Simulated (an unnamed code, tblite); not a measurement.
Cost and result up the ladder for InH2(OEt) (C2H7InO) (11 atoms). The state is a singlet with charge 0. Geometry: r2SCAN-D4/def2-SVP.

```xyz
11

In    1.2013   -0.7614    1.6639
H     2.7380   -1.4407    1.9911
H    -0.1587   -0.3517    2.6282
O     1.1339   -0.4322   -0.3164
C     0.1433    0.1056   -1.1447
C    -1.1274    0.5508   -0.4395
H     0.5696    0.9706   -1.6957
H    -0.1209   -0.6438   -1.9208
H    -1.8542    0.9651   -1.1574
H    -1.6118   -0.2938    0.0803
H    -0.9131    1.3315    0.3110
```

The unnamed code on 4 threads of Arm Neoverse V2 on a shared host; xTB runs through tblite. Times are rough, summed over both states, and most runs start from the orbitals of an earlier one. PBE0-D4/def2-TZVP serves as the yardstick here, not as an exact answer. The other state is a doublet.

In the def2 sets In takes a core potential; there is no spin–orbit coupling. The xTB rows come from tblite. HOMO above LUMO, or a gap near zero within one spin, warns that the state may not be the lowest or that an electron is smeared out.

Raw xTB energies of ions are shifted by several eV.

```csv
level,functions,wall time,vertical IE (eV),difference from PBE0-D4/def2-TZVP (eV),remarks
GFN2-xTB,28,–,13.60,4.44,–
GFN1-xTB,35,–,14.02,4.86,–
PBE-D4/def2-TZVP,185,6.2 s,9.06,-0.10,gap within one spin near zero (+1 doublet)
PBE0-D4/def2-TZVP (with forces),185,13 s,9.16,0.00,–
r2SCAN-D4/def2-TZVP,185,20 s,9.10,-0.06,–
```
